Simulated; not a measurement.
Consider the substitution at a C–O bond: `BOC=N` + H₂S → `N=CS` + `BO`.

Gas-phase electronic energies from the program, PBE0-D4/def2-TZVP geometries. CBS: MP2 limit from def2 TZ/QZ plus the TZ coupled-cluster correction, frozen cores. This one scheme is used for every species. DFT in def2-TZVPP. B3LYP here is the variant with VWN-RPA as its local correlation; programs differ in this. One conformer a species, not always the lowest.

| level | ΔE (kJ/mol) | difference from CCSD(T)/CBS |
| --- | --- | --- |
| PBE-D4 | -22.0 | -7.6 |
| r2SCAN-D4 | -16.9 | -2.5 |
| PBE0-D4 | -16.5 | -2.1 |
| ωB97M-V | -11.5 | 2.9 |
| PBE0 | -16.6 | -2.2 |
| B3LYP | -13.9 | 0.5 |
| HF/def2-TZVPP | 3.9 | 18.3 |
| MP2/def2-TZVPP | -17.6 | -3.2 |
| HF/def2-QZVPP | 4.5 | 18.9 |
| CCSD/CBS(def2) | -11.5 | 2.9 |
| CCSD(T)/CBS | -14.4 | 0 |

Largest T1 diagnostic among the species: 0.015.

In def2-TZVPP, CCSD(T) changes the Hartree–Fock value by −15.4 kJ/mol (the triples alone add −2.9 kJ/mol) and MP2 changes it by −21.5 kJ/mol. From PBE to PBE0 (25 % exact exchange), in def2-TZVPP and without D4, ΔE moves by +5.4 kJ/mol.

CCSD(T)/CBS has its own doubt, a few kJ/mol and more with outer-core shells, so smaller differences from it don't rank the levels.

Wall times of runs on species here (3 to 8 atoms): PBE0-D4/def2-TZVPP single point (4 runs), 0.25 to 2 s each; B97M-V/def2-TZVPP single point (3 runs), 0.55 to 8 s each; PBE0-D4/def2-TZVP relaxation (4 runs), 0.6 to 19 s each; MP2/def2-QZVPP single point, 14 s. They ran on 2 threads of AMD EPYC 7R13 or Arm Neoverse V1 (where recorded). Some hosts were shared with other jobs. The program was a development build.
